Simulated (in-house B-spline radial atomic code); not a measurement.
Orbital energies and mean radii along the 37-electron series, configuration 1s2 2s2 2p6 3s2 3p6 3d10 4s2 4p6 4d3/2(1). The effective charge is n√(-2ε), a non-relativistic measure. Computed with an all-electron radial atomic-structure program (B-spline basis): Dirac-Hartree-Fock, jj configuration that fills j = l - 1/2 first, finite nuclei.

```
  ion   Z  energy of 3d3/2 (Eh)  mean radius of 3d3/2 (bohr)  energy of 4d3/2 (Eh)  mean radius of 4d3/2 (bohr)  effective charge of 3d3/2
Hf35+  72               -117.02                      0.18327               -53.979                       0.4333                     45.895
Ta36+  73               -122.34                      0.17988               -56.715                      0.42387                     46.926
 W37+  74               -127.77                      0.17661               -59.518                      0.41483                     47.958
Re38+  75               -133.33                      0.17344               -62.387                      0.40617                     48.989
Os39+  76                  -139                      0.17038               -65.323                      0.39785                     50.021
Ir40+  77                -144.8                      0.16742               -68.325                      0.38986                     51.052
Pt41+  78               -150.71                      0.16456               -71.395                      0.38219                     52.084
Au42+  79               -156.74                      0.16178               -74.531                       0.3748                     53.116
Hg43+  80               -162.89                      0.15909               -77.734                      0.36768                     54.149
Tl44+  81               -169.17                      0.15648               -81.005                      0.36082                     55.181
Pb45+  82               -175.56                      0.15395               -84.344                      0.35421                     56.214
Bi46+  83               -182.07                       0.1515               -87.749                      0.34782                     57.248
Po47+  84               -188.71                      0.14911               -91.223                      0.34166                     58.282
At48+  85               -195.46                      0.14679               -94.765                       0.3357                     59.316
```

Q: How does the screening of 3d3/2 change?

A: Z less the effective charge goes from 26.11 at Z = 72 to 25.68 at Z = 85; as the effective charge is taken from the energy by the non-relativistic formula, relativistic binding enters this too.

Time and hardware: 14 timed runs behind this needed 0.35 to 0.56 s of wall time each (median 0.54 s), on one thread (processor not recorded).
